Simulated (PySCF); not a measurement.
Isomers of C10H18.

All values: PBE0/pcSseg-1 (PySCF) at PBE0-D3(BJ)/def2-SVP geometries, gas phase, one conformer each. Dipoles and anisotropies that the point group forbids are given as zero.

Question: Rank by LUMO energy, highest first.
A. `[CH2:1]1[CH2:2][CH2:3][C:4]2([CH2:5][CH2:6]1)[CH2:7][CH2:8][CH2:9][CH2:10]2` with C6–C1–C2–C3 -55°, C1–C2–C3–C4 56°, C2–C3–C4–C5 -54°, C3–C4–C5–C6 54°
B. `[CH3:1][CH2:2][CH2:3][C@@H:4]1[CH2:5][C@H:6]1[CH:7]1[CH2:8][CH2:9][CH2:10]1` with C1–C2–C3–C4 179°, C2–C3–C4–C5 -85°, C5–C6–C7–C8 -92°, C3–C4–C5–C6 -111°, C4–C5–C6–C7 -110°, C6–C7–C8–C9 -142°, C7–C8–C9–C10 19°
C. `[CH3:1][C:2]([CH3:3])([CH3:4])/[CH:5]=[CH:6]\[CH:7]1[CH2:8][CH2:9][CH2:10]1` with C5–C6–C7–C8 131°, C6–C7–C8–C9 141°, C7–C8–C9–C10 -20°, C8–C9–C10–C7 20°, C6–C7–C10–C9 -141°

Answer: B (1.37 eV), A (1.23 eV), C (0.37 eV).

All values together:

| SMILES | μ (D) | HOMO (eV) | LUMO (eV) | lowest IAO charge (e) | highest IAO charge (e) | lowest Hirshfeld charge (e) | highest Hirshfeld charge (e) |
| --- | --- | --- | --- | --- | --- | --- | --- |
| C1CC[C@H]2CCCC[C@@H]2C1 | 0.00 | -7.92 | 1.47 | -0.250 (C) | +0.130 (H) | -0.069 (C) | +0.037 (H) |
| CC(C)(C)[C@@H]1C[C@@H]1C1CC1 | 0.10 | -7.34 | 1.32 | -0.404 (C) | +0.143 (H) | -0.118 (C) | +0.046 (H) |
| CC(C)(C)/C=C\C1CCC1 | 0.25 | -6.87 | 0.37 | -0.402 (C) | +0.136 (H) | -0.116 (C) | +0.038 (H) |
| C[C@@H]1CC[C@@H]2CCC[C@H]2C1 | 0.13 | -8.06 | 1.39 | -0.409 (C) | +0.133 (H) | -0.118 (C) | +0.037 (H) |
| C[C@@H]1CC[C@H](C2CCC2)C1 | 0.16 | -8.08 | 1.34 | -0.408 (C) | +0.135 (H) | -0.116 (C) | +0.038 (H) |
| CCC[C@@H]1C[C@H]1C1CCC1 | 0.13 | -7.48 | 1.37 | -0.407 (C) | +0.141 (H) | -0.115 (C) | +0.043 (H) |
| C1CCC2(CC1)CCCC2 | 0.07 | -8.14 | 1.23 | -0.263 (C) | +0.133 (H) | -0.072 (C) | +0.037 (H) |

Conformers: `[CH2:1]1[CH2:2][CH2:3][C@H:4]2[CH2:5][CH2:6][CH2:7][CH2:8][C@@H:9]2[CH2:10]1` with C10–C1–C2–C3 -55°, C1–C2–C3–C4 55°, C2–C3–C4–C5 180°, C3–C4–C5–C6 180°; `[CH3:1][C:2]([CH3:3])([CH3:4])[C@@H:5]1[CH2:6][C@@H:7]1[CH:8]1[CH2:9][CH2:10]1` with C6–C7–C8–C9 10°; `[CH3:1][C:2]([CH3:3])([CH3:4])/[CH:5]=[CH:6]\[CH:7]1[CH2:8][CH2:9][CH2:10]1` with C5–C6–C7–C8 131°, C6–C7–C8–C9 141°, C7–C8–C9–C10 -20°, C8–C9–C10–C7 20°, C6–C7–C10–C9 -141°; `[CH3:1][C@@H:2]1[CH2:3][CH2:4][C@@H:5]2[CH2:6][CH2:7][CH2:8][C@H:9]2[CH2:10]1` with C1–C2–C3–C4 -74°, C2–C3–C4–C5 -54°, C3–C4–C5–C6 175°, C4–C5–C6–C7 -160°; `[CH3:1][C@@H:2]1[CH2:3][CH2:4][C@H:5]([CH:6]2[CH2:7][CH2:8][CH2:9]2)[CH2:10]1` with C4–C5–C6–C7 71°, C1–C2–C3–C4 -167°, C2–C3–C4–C5 37°, C3–C4–C5–C6 106°, C5–C6–C7–C8 142°; `[CH3:1][CH2:2][CH2:3][C@@H:4]1[CH2:5][C@H:6]1[CH:7]1[CH2:8][CH2:9][CH2:10]1` with C1–C2–C3–C4 179°, C2–C3–C4–C5 -85°, C5–C6–C7–C8 -92°, C3–C4–C5–C6 -111°, C4–C5–C6–C7 -110°, C6–C7–C8–C9 -142°, C7–C8–C9–C10 19°; `[CH2:1]1[CH2:2][CH2:3][C:4]2([CH2:5][CH2:6]1)[CH2:7][CH2:8][CH2:9][CH2:10]2` with C6–C1–C2–C3 -55°, C1–C2–C3–C4 56°, C2–C3–C4–C5 -54°, C3–C4–C5–C6 54°.

Time and hardware: 7 timed runs behind this (PBE0/pcSseg-1 NMR shielding; inputs of 28 atoms) took 44 s to 1.8 min of wall time each (median 77 s), on one thread of Arm Neoverse V1 or Intel Xeon 6975P-C (where recorded). Some hosts were shared with other jobs, which can slow a run.
